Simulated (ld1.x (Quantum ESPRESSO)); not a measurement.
Building the TM potential for nobelium (PBE, non-relativistic).

| Item | Value |
| --- | --- |
| Element | No (Z = 102) |
| Generator | ld1.x (Quantum ESPRESSO) 7.5 |
| Type | norm-conserving Troullier–Martins (Kleinman–Bylander form) |
| Functional | PBE |
| Relativity | non-relativistic |
| Frozen core | [Xe] 4f14 5d10 |
| Valence charge | 24 |
| Reference configuration | 5f14 6s2 6p6 6d0 7s2 7p0 |
| Partial waves | 6s (bound): rc 1.92 bohr; 6d (bound, empty): rc 3.96 bohr; 5f (bound): rc 0.88 bohr; 6p (bound): rc 2.58 bohr |
| Local potential | the p channel |
| Core correction | a·sin(br)/r model core, default radius (core density twice the valence density) |

Occupied shells without a wave of their own: 7s. They enter only through the test configuration that unscreens the potential, and ld1.x also counts them in the model core charge.

**Question.** Does the generator finish with these settings?

**Answer.** Yes, a potential is produced.

**Question.** Estimate the cutoffs (Ry, on a coarse ladder) from which the occupation-weighted sum of valence levels, in a spherical-Bessel basis at the reference potential, stays within 10 and 1 mRy of its value at 400 Ry.

**Answer.** 260 Ry and over 300 Ry.

**Question.** What does a ghost test show?

**Answer.** No extra level below or beside the all-electron valence levels (s, d, f, p tested).

**Question.** Which valence shell sets the plane-wave cutoff?

**Answer.** 5f: its level needs 260 Ry to come within 1 mRy, against 50 Ry for 6s.

Its largest configuration-test error is -1088 meV (5f13 6s2 6p6 6d0 7s0 7p0), which is poor. 1 of 7 tests not solved or not reliable. Not counted: 5f14 6s2 6p6 6d0 7s1 7p1 (solver errors, printed error -2.0 eV).

ld1.x takes every shell without a wave as core, so the model core holds the 7s electrons as well and exchange and correlation see them twice. This cancels in the reference configuration, but the file is broken for other ones, and its errors say nothing about a proper core correction.

Run time: the calculation behind this took 1.9 s of wall time on one thread (processor not recorded).
